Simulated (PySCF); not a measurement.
def2 core potentials replace the inner electrons of Sn.

Z-matrix (Å, degrees):
```
Sn
O 1 1.9716
C 2 1.4028 1 121.87
H 3 1.1035 2 108.58 1 -158.06
H 3 1.1052 4 107.81 2 -122.76
H 3 1.1074 4 107.38 5 -115.83
O 1 1.9822 2 111.09 3 -77.83
C 7 1.3995 1 121.30 2 45.85
H 8 1.1035 7 108.72 1 173.44
H 8 1.1072 9 107.32 7 -122.10
H 8 1.1079 9 107.26 10 -115.23
O 1 1.9849 2 102.21 3 34.09
C 12 1.3992 1 121.34 2 -160.19
H 13 1.1035 12 108.74 1 165.99
H 13 1.1070 14 107.45 12 122.94
H 13 1.1084 14 107.11 15 115.03
C 1 2.1185 2 111.05 3 160.86
H 17 1.0977 1 108.65 2 124.55
H 17 1.0977 18 110.26 1 -120.05
H 17 1.0979 18 110.21 19 -121.52
```
Charge 0, multiplicity 1.

### Question
What is the computed electron reorganisation energy (four-point), hole reorganisation energy (four-point) and total energy (PBE0-D3(BJ)/def2-SVP in PySCF 2.14.0)?

### Answer

The electron reorganisation energy (four-point) is 76.09 kcal/mol and the hole reorganisation energy (four-point) is 1.516 eV. The total energy comes out as -598.9039 Ha. At the neutral molecule's geometry the anion lies above the neutral in energy, so the extra electron is unbound there and is held only by the small basis without diffuse functions. The electron reorganisation energy therefore depends strongly on the basis and holds for def2-SVP only.
